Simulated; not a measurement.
The numbers below are computed, except where a source is named.
Species: Fr I. Configuration: [Rn] 7p1 (not the ground configuration). Level of theory: scalar-relativistic Kohn-Sham, PBE, spin-polarised, spherical densities, finite nucleus; open shells are filled with parallel spins first (spin-orbit coupling, left out, can overturn this in heavy ions); Fermi nuclear charge, rms radius 5.6951 fm (a radial shooting solver on a logarithmic mesh with Libxc functionals).

Radial electron density D(r) = 4 pi r^2 rho(r):

```
   r/bohr * D(r) (the largest magnitude, 164, reaches the edge; | marks zero)
 0.001888 |            *
 0.002663 |                  *
 0.003727 |                         *
 0.005215 |                                 *
 0.007356 |                                       *
  0.01029 |                                        *
  0.01452 |                                     *
  0.02032 |                                    *
  0.02843 |                                           *
  0.04011 |                                                      *
  0.05612 |                                                    *
  0.07917 |                                           *
   0.1108 |                                                  *
    0.155 |                                               *
   0.2187 |                               *
    0.306 |                                    *
   0.4282 |                          *
    0.604 |            *
   0.8452 |         *
    1.192 |    *
    1.668 | *
    2.334 |*
    3.293 *
    4.608 *
    6.448 *
    9.096 *
    12.73 *
    17.95 *
```

D(r) has 5 maxima, at r = 0.00958, 0.0459, 0.127, 0.321, 6.99 bohr, and minima at 0.0189, 0.0811, 0.228, 5.28 bohr, inside which lie 1.86, 10.91, 30.04, 86.12 electrons.

Cost: the run behind this took 0.34 s (wall time) on one thread (processor not recorded).
